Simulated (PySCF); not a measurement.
**A fit for the ¹⁵N shielding**

GIAO PBE0/pcSseg-1 on GFN2-xTB geometries (PySCF 2.14, gas phase, non-relativistic):

| SMILES | IAO charge (e) of N | σ(N) (ppm) |
| --- | --- | --- |
| O=CNC1=C[SiH2]C=C[SiH2]1 | -0.280 | 77.2 |
| O=CN[SiH2]C1=C[SiH2]C=C1 | -0.608 | 139.6 |
| O=CNC1=C[SiH2]CC1 | -0.301 | 91.4 |
| O=CN[C@@H]1C=C[SiH2]C1 | -0.335 | 105.9 |
| C=C[Si@H]1C=CC(NC=O)=C1 | -0.300 | 96.2 |
| CCC1=CC(NC=O)=C[SiH2]1 | -0.299 | 95.1 |

Question: Fit σ(N) as a line in the IAO charge of N. How well does it hold?

Answer: σ = 44.7 − 158.8 x, with x in e; correlation -0.95, rms deviation 6.3 ppm, largest 12.0 ppm at `O=CNC1=C[SiH2]C=C[SiH2]1`. A charge says how many electrons sit at the atom, not how easily they circulate, so such a line holds only within like compounds.

Question: A further member, `O=CNC1=C[SiH2]C=CC1`, has x = -0.303. What does the line predict, and what does the calculation give?

Answer: The line gives 92.8 ppm; the calculation 84.5 ppm, a difference of -8.3 ppm, within the usual scatter of the fit.

Cost: 7 timed runs behind this (PBE0/pcSseg-1 NMR shielding; inputs of 17 to 21 atoms) took 22 s to 2.1 min of wall time each (median 72 s), on one thread of Arm Neoverse N1 or Intel Xeon 6975P-C. The hosts were shared with other jobs, which can slow a run.
